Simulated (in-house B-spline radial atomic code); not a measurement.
Response of the francium ion Fr⁷⁺ as one setting changes: the share of exact exchange in a PBE hybrid. A dash marks a strongly mixed or unbound state. Computed with an all-electron radial atomic-structure program (B-spline basis): linear response of the closed shell [Xe] 4f14 5d10 6s2 with the functional's adiabatic kernel; scalar-relativistic (spin-free one-electron X2C), finite nucleus, no spin-orbit coupling, no double excitations, S, P, D and F terms only; shells from n = 4 respond. Only terms of natural parity with L up to 3 were computed.

Spin-orbit coupling is strong here, so these LS terms don't match observed levels.

| share of exact exchange in a PBE hybrid | lowest 1P (eV) | lowest 3P, Tamm-Dancoff (eV) | minus highest occupied level (eV) | α (bohr³) |
| --- | --- | --- | --- | --- |
| 0 | 6s → 6p 23.461 | 6s → 6p 19.646 | 102.33 | 3.817 |
| 0.1 | 6s → 6p 23.319 | 6s → 6p 19.469 | 102.83 | 3.854 |
| 0.2 | 6s → 6p 23.174 | 6s → 6p 19.293 | 103.32 | 3.892 |
| 0.3 | ? | ? | ? | ? |
| 0.4 | 6s → 6p 22.877 | 6s → 6p 18.937 | 104.31 | 3.972 |
| 0.5 | 6s → 6p 22.725 | 6s → 6p 18.759 | 104.80 | 4.014 |
| 0.6 | 6s → 6p 22.571 | 6s → 6p 18.580 | 105.29 | 4.057 |
| 0.7 | 6s → 6p 22.414 | 6s → 6p 18.400 | 105.78 | 4.102 |
| 0.8 | 6s → 6p 22.255 | 6s → 6p 18.220 | 106.27 | 4.149 |
| 0.9 | ? | ? | ? | ? |
| 1 | 6s → 6p 21.929 | 6s → 6p 17.858 | 107.23 | 4.247 |

(1) What belongs in the row for 0.3?

(2) What belongs in the row for 0.9?

Answers

(1) lowest 1P (eV): 6s → 6p 23.027; lowest 3P, Tamm-Dancoff (eV): 6s → 6p 19.115; minus highest occupied level (eV): 103.82; α (bohr³): 3.931.

(2) lowest 1P (eV): 6s → 6p 22.093; lowest 3P, Tamm-Dancoff (eV): 6s → 6p 18.039; minus highest occupied level (eV): 106.75; α (bohr³): 4.197.

Timing: 5 timed runs behind this needed 4.9 to 6.7 s of wall time each (median 6.6 s), on one thread of Arm Neoverse N1. The hosts were shared with other jobs, which can slow a run.
